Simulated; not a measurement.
Problem. Po23+, configuration [Kr] 4d10 4f14 5s0.75 5d0.25 (fractional occupations, a model configuration). All-electron calculation, scalar-relativistic Kohn-Sham, exchange-only PBE, spin-polarised, spherical densities, point nucleus; open shells are filled with parallel spins first (spin-orbit coupling, left out, can overturn this in heavy ions). Program: a radial shooting solver on a logarithmic mesh with Libxc functionals. Some entries of the table are withheld. Estimate them.

| orbital | occ. | eigenvalue (Ry) | r(max) (bohr) | <1/r> (bohr^-1) |
|---|---|---|---|---|
| 1s up | 1 | -6900.682 | 0.009470 | 105.4 |
| 1s down | 1 | -6900.665 | 0.009470 | 105.4 |
| 2s up | 1 | -1280.582 | 0.05521 | 24.77 |
| 2s down | 1 | -1280.567 | 0.05521 | 24.77 |
| 2p up | 3 | -1098.404 | 0.04621 | 21.55 |
| 2p down | 3 | -1098.390 | 0.04621 | 21.55 |
| 3s up | 1 | -342.2820 | 0.1557 | 9.181 |
| 3s down | 1 | -342.2690 | 0.1557 | 9.181 |
| 3p up | 3 | -290.4092 | 0.1563 | 8.252 |
| 3p down | 3 | -290.3960 | 0.1563 | 8.252 |
| 3d up | 5 | -239.3358 | 0.1273 | 7.731 |
| 3d down | 5 | -239.3213 | 0.1273 | 7.731 |
| 4s up | 1 | -110.7189 | 0.3484 | 3.987 |
| 4s down | 1 | -110.6902 | 0.3484 | 3.988 |
| 4p up | 3 | -93.60117 | 0.3681 | 3.580 |
| 4p down | 3 | -93.56722 | 0.3681 | 3.581 |
| 4d up | 5 | -74.34719 | 0.3721 | 3.243 |
| 4d down | 5 | -74.30491 | 0.3721 | 3.245 |
| 4f up | 7 | -53.18612 | (1) | 2.909 |
| 4f down | 7 | -53.13768 | (2) | 2.912 |
| 5s up | 0.75 | (3) | 0.7142 | 1.907 |
| 5s down | 0 | (4) | 0.7137 | 1.908 |
| 5d up | 0.25 | -36.63190 | 0.8425 | 1.554 |
| 5d down | 0 | -36.44675 | 0.8427 | 1.555 |

Solution. 
(1) 4f up r(max) (bohr): 0.3291
(2) 4f down r(max) (bohr): 0.3290
(3) 5s up eigenvalue (Ry): -49.70563
(4) 5s down eigenvalue (Ry): -49.52467

Timing: the calculation behind this took 0.34 s (wall time) on one thread (processor not recorded).
